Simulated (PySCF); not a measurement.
Al2F2H4O4, neutral, multiplicity 1.

```xyz
12

Al    -0.0035    -1.4045     0.0000
Al     0.0035     1.4045     0.0000
F      0.0000     0.0000     1.1733
O      1.5349    -2.1109     0.0000
H      1.7076    -3.0551     0.0000
O     -1.4392    -2.2957     0.0000
H     -2.3448    -1.9784     0.0000
F      0.0000     0.0000    -1.1733
O      1.4392     2.2957     0.0000
H      2.3448     1.9784     0.0000
O     -1.5349     2.1109     0.0000
H     -1.7076     3.0551     0.0000
```
Charge 0, spin multiplicity 1.

Coordinates come from a B3LYP-D3(BJ)/def2-SVP optimisation. The isomer is the one that the SMILES or the coordinates give; other isomers of the formula were not compared. Other conformers were not sampled.

These are PySCF with PBE0/pcSseg-1 values and carry that method's errors. Non-relativistic, no solvent.

Computed absolute GIAO shielding of each atom: isotropic value and principal components (ppm):
```
atom  σ(iso)    σ11    σ22    σ33   span
----  ------  -----  -----  -----  -----
Al1    508.4  444.3  476.7  604.2  159.9
Al2    508.4  444.3  476.7  604.2  159.9
F3     362.6  330.4  366.2  391.2   60.9
O4     337.8  314.7  326.0  372.6   57.9
H5      30.0   21.4   23.3   45.5   24.2
O6     335.9  307.3  319.5  380.9   73.6
H7      29.9   21.0   24.0   44.8   23.8
F8     362.6  330.4  366.2  391.2   60.9
O9     335.9  307.3  319.5  380.9   73.6
H10     29.9   21.0   24.0   44.8   23.8
O11    337.8  314.7  326.0  372.6   57.9
H12     30.0   21.4   23.3   45.5   24.2
```
